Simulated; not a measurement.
The numbers below are computed, except where a source is named.
Species: Md2+. Configuration: [Rn] 5f10.5 6d1.5 7s1 (fractional occupations, a model configuration). Code: a radial shooting solver on a logarithmic mesh with Libxc functionals. Model: Dirac Kohn-Sham, PBE, spin-unpolarised, spherical densities, finite nucleus; open shells are shared between the two j in proportion to 2j + 1; Fermi nuclear charge, rms radius 5.89 fm (estimated from 0.836 A^(1/3) + 0.57 fm).

Unscreened Slater integrals over Kohn-Sham orbitals (hartree). Large and small components are both included.

integral            value
F0(6d5/2,6d5/2)   0.38778
F2(6d5/2,6d5/2)   0.20570
F4(6d5/2,6d5/2)   0.13671
F0(6d5/2,6d3/2)   0.39775
F2(6d5/2,6d3/2)   0.21048
G2(6d5/2,6d3/2)   0.20984
G4(6d5/2,6d3/2)   0.13956
F0(6d5/2,7s1/2)   0.33466
G2(6d5/2,7s1/2)   0.13133
F0(6d5/2,5f7/2)   0.48462
F2(6d5/2,5f7/2)   0.14579
F4(6d5/2,5f7/2)  0.074035
G1(6d5/2,5f7/2)  0.067786
G3(6d5/2,5f7/2)  0.053951
G5(6d5/2,5f7/2)  0.041530
F0(6d3/2,6d3/2)   0.40873
F2(6d3/2,6d3/2)   0.21677
F0(6d3/2,7s1/2)   0.34003
G2(6d3/2,7s1/2)   0.12149
F0(6d3/2,5f7/2)   0.50760
F2(6d3/2,5f7/2)   0.16131
G3(6d3/2,5f7/2)  0.063664
G5(6d3/2,5f7/2)  0.048658
F0(7s1/2,7s1/2)   0.30512
F0(7s1/2,5f7/2)   0.38499
G3(7s1/2,5f7/2)  0.021256
F0(5f7/2,5f7/2)   0.89893
F2(5f7/2,5f7/2)   0.44884
F4(5f7/2,5f7/2)   0.29439
F6(5f7/2,5f7/2)   0.21672

Run time: the run behind this took 0.24 s of wall time on one thread (processor not recorded).
